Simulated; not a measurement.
Reactions of CH₃FZn (`F[CH2][ZnH]`).

Calculated with an electronic-structure code (gas phase, PBE0-D4/def2-TZVP geometries, no zero-point term in ΔE). CCSD(T)/CBS is the MP2 limit (def2-TZVPP, def2-QZVPP) plus CCSD(T) − MP2 in def2-TZVPP, frozen cores. This one scheme is used for every species. Functionals use def2-TZVPP. def2 core potentials past Kr. For Ga, Ge, I, Se outer-core shells are correlated without core-valence functions, which leaves a few kJ/mol of doubt a bond. Scalar relativity is left out up to krypton. Each species was taken in one conformer, which may not be the lowest. Close contacts that the SMILES don't draw, and that count in the energies: Al···F 2.01 Å in `FC[Se][AlH2]`.

| reaction | PBE-D4 (kJ/mol) | MP2/CBS(def2) (kJ/mol) | CCSD(T)/CBS(def2) (kJ/mol) |
| --- | --- | --- | --- |
| `F[CH2][ZnH]` + `FC[SiH2]I` → `FC[SiH2][ZnH]` + `FCI` | 63 | 88 | 77 |
| `F[CH2][ZnH]` + `BNC` → `B[N](C)[ZnH]` + `CF` | -48 | -64 | -59 |
| `F[CH2][ZnH]` + `CCC(C)F` → `[CH3][Zn][CH2]F` + `CCCF` | -14 | -19 | -14 |
| `F[CH2][ZnH]` + `[OH][GeH3]` → `[ZnH][O][GeH3]` + `CF` | -89 | -110 | -105 |
| `F[CH2][ZnH]` + `[NH2][GaH][NH2]` → `[NH2][ZnH]` + `[NH2][GaH][CH2]F` | 6 | 9 | 9 |
| `F[CH2][ZnH]` + `[AlH2][SeH]` → `FC[Se][AlH2]` + `[ZnH2]` | 13 | 7 | 8 |
| `F[CH2][ZnH]` + `BSC(=C)[SiH3]` → `B[S][ZnH]` + `C=C([SiH3])CF` | -125 | -138 | -141 |
| `F[CH2][ZnH]` + `NCF` → `FC[NH][ZnH]` + `CF` | -50 | -64 | -60 |
| `F[CH2][ZnH]` + `O[SiH3]` → `[SiH3]O[CH2][ZnH]` + H–F | 1 | -12 | -6 |
| `F[CH2][ZnH]` + `C=CO[SiH2]C` → `C[SiH2][O][ZnH]` + `C=CCF` | -131 | -161 | -157 |

Largest T1 diagnostic: 0.017, for `B[S][ZnH]`.

Wall times of runs on species here (2 to 14 atoms): PBE-D4/def2-TZVPP single point (29 runs), 0.2 to 25 s each on 2 to 4 threads, plus one NVIDIA H100 GPU for one of the runs; PBE0-D4/def2-TZVP vibrational analysis (20 runs), 1.2 s to 3.2 min each on 2 to 4 threads, plus one NVIDIA H100 GPU for one of the runs. They ran on various AMD EPYC, Arm Neoverse and Intel Xeon processors (where recorded). Some hosts and some GPUs were shared, and the program was a development build.
